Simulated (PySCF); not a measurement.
HO, charge -1, singlet, at a GFN2-xTB geometry (a state made from the parent by changing its charge) (in this run its highest filled SCF level lies above zero, so its values depend strongly on the basis, on diffuse functions most of all); BLYP/cc-pVDZ, TDA (PySCF).

The PySCF input:
```python
from pyscf import gto, scf, dft, tdscf

mol = gto.M(
    atom='''
O    -0.00000000   -0.00000000   -0.10875400
H     0.00000000    0.00000000    0.87003197
''',
    basis='cc-pvdz',
    charge=-1,
    verbose=4,
)

mf = dft.RKS(mol)
mf.xc = 'blyp'
mf.kernel()
td = mf.TDA()
td.nstates = 5
td.kernel()
td.analyze()
```

What the program printed (banner, timings and long lists left out):

```
PySCF version 2.14.0

[INPUT] verbose = 4
[INPUT] num. atoms = 2
[INPUT] num. electrons = 10
[INPUT] charge = -1
[INPUT] spin (= nelec alpha-beta = 2S) = 0
[INPUT] symmetry False subgroup None
[INPUT] Mole.unit = angstrom
[INPUT] Symbol           X                Y                Z      unit          X                Y                Z       unit  Magmom
[INPUT]  1 O      0.000000000000   0.000000000000  -0.108754000000 AA    0.000000000000   0.000000000000  -0.205515274951 Bohr   0.0
[INPUT]  2 H      0.000000000000   0.000000000000   0.870031970000 AA    0.000000000000   0.000000000000   1.644122142916 Bohr   0.0

nuclear repulsion = 4.32517201626828
number of shells = 8
number of NR pGTOs = 33
number of NR cGTOs = 19
basis = cc-pvdz
ecp = {}

******** <class 'pyscf.dft.rks.RKS'> ********
method = RKS
initial guess = minao
damping factor = 0
level_shift factor = 0
DIIS = <class 'pyscf.scf.diis.CDIIS'>
diis_start_cycle = 1
diis_space = 8
diis_damp = 0
SCF conv_tol = 1e-09
SCF conv_tol_grad = None
SCF max_cycles = 50
direct_scf = True
direct_scf_tol = 1e-13
XC library pyscf.dft.libxc version 7.1.2
    S. Lehtola, C. Steigemann, M. J. T. Oliveira, and M. A. L. Marques,  SoftwareX 7, 1–5 (2018)
XC functionals = blyp
    A. D. Becke,  Phys. Rev. A 38, 3098 (1988)
    C. Lee, W. Yang, and R. G. Parr,  Phys. Rev. B 37, 785 (1988)
    B. Miehlich, A. Savin, H. Stoll, and H. Preuss,  Chem. Phys. Lett. 157, 200 (1989)
radial grids:
    Treutler-Ahlrichs [JCP 102, 346 (1995); DOI:10.1063/1.469408] (M4) radial grids

becke partition: Becke, JCP 88, 2547 (1988); DOI:10.1063/1.454033
pruning grids: <function nwchem_prune>
grids dens level: 3
symmetrized grids: False
atomic radii adjust function: <function treutler_atomic_radii_adjust>
small_rho_cutoff = 0
Set gradient conv threshold to 3.16228e-05
Initial guess from minao.
tot grids = 23896
init E= -75.660321144679
  HOMO = -0.361009526939499  LUMO = 0.019499813344785  gap/eV = 10.35419
cycle= 1 E= -75.4332062382454  delta_E= 0.227  |g|= 1.18  |ddm|= 1.15

WARN: HOMO 0.506091510164485 == LUMO 0.506091510164492

cycle= 2 E= -74.0137413081198  delta_E= 1.42  |g|= 2.28  |ddm|= 7.36
  HOMO = 0.149586697665772  LUMO = 0.350141896319432  gap/eV = 5.45738
cycle= 3 E= -75.6771512566072  delta_E= -1.66  |g|= 0.295  |ddm|= 7.28
  HOMO = 0.238381634366893  LUMO = 0.349834349690701  gap/eV = 3.03278
cycle= 4 E= -75.6968620270257  delta_E= -0.0197  |g|= 0.0672  |ddm|= 0.411
  HOMO = 0.241344699890865  LUMO = 0.35811272715517  gap/eV = 3.17742
cycle= 5 E= -75.6981118671  delta_E= -0.00125  |g|= 0.0137  |ddm|= 0.0874
  HOMO = 0.237850988748324  LUMO = 0.357046482873533  gap/eV = 3.24347
cycle= 6 E= -75.6981507621812  delta_E= -3.89e-05  |g|= 0.00137  |ddm|= 0.0133
  HOMO = 0.237955223237982  LUMO = 0.356970893798106  gap/eV = 3.23858
cycle= 7 E= -75.6981512976597  delta_E= -5.35e-07  |g|= 0.000104  |ddm|= 0.00169
  HOMO = 0.237977949164604  LUMO = 0.35697652005441  gap/eV = 3.23812
cycle= 8 E= -75.6981512999747  delta_E= -2.31e-09  |g|= 2.8e-06  |ddm|= 0.000108
  HOMO = 0.237978191456726  LUMO = 0.356976529943168  gap/eV = 3.23811
cycle= 9 E= -75.6981512999762  delta_E= -1.45e-12  |g|= 4.05e-07  |ddm|= 1.58e-06
  HOMO = 0.237978386604009  LUMO = 0.356976596340838  gap/eV = 3.23811
Extra cycle  E= -75.6981512999761  delta_E= 8.53e-14  |g|= 7.76e-07  |ddm|= 1.02e-06
converged SCF energy = -75.6981512999761

******** <class 'pyscf.tdscf.rks.TDA'> for <class 'pyscf.dft.rks.RKS'> ********
nstates = 5 singlet
deg_eia_thresh = 1.000e-03
wfnsym = None
conv_tol = 1e-05
eigh lindep = 1e-12
eigh level_shift = 0
eigh max_cycle = 100

Excitation energies (eV)
[ 3.5016905   3.5016905   8.75966485 18.56213009 18.56213009]

** Singlet excitation energies and oscillator strengths **
Excited State   1:      3.50169 eV    354.07 nm  f=0.0106
       5 -> 6        -0.70694
Excited State   2:      3.50169 eV    354.07 nm  f=0.0106
       4 -> 6        -0.70694
Excited State   3:      8.75966 eV    141.54 nm  f=0.2814
       3 -> 6         0.69974
Excited State   4:     18.56213 eV     66.79 nm  f=0.0398
       5 -> 7        -0.70641
Excited State   5:     18.56213 eV     66.79 nm  f=0.0398
       4 -> 7        -0.70641

** Transition electric dipole moments (AU) **
state          X           Y           Z        Dip. S.      Osc.
  1        -0.3422      0.0813     -0.0000      0.1237      0.0106
  2        -0.0813     -0.3422      0.0000      0.1237      0.0106
  3        -0.0000     -0.0000     -1.1451      1.3112      0.2814
  4         0.2877     -0.0683      0.0000      0.0874      0.0398
  5         0.0683      0.2877      0.0000      0.0874      0.0398

** Transition velocity dipole moments (imaginary part, AU) **
state          X           Y           Z        Dip. S.      Osc.
  1        -0.2167      0.0515      0.0000      0.0496      0.2569
  2        -0.0515     -0.2167      0.0000      0.0496      0.2569
  3        -0.0000     -0.0000     -0.3893      0.1515      0.3138
  4         0.1750     -0.0416      0.0000      0.0324      0.0316
  5         0.0416      0.1750     -0.0000      0.0324      0.0316

** Transition magnetic dipole moments (imaginary part, AU) **
state          X           Y           Z
  1         0.0781      0.3289     -0.0000
  2        -0.3289      0.0781      0.0000
  3        -0.0000      0.0000      0.0000
  4         0.0709      0.2985     -0.0000
  5        -0.2985      0.0709     -0.0000
```
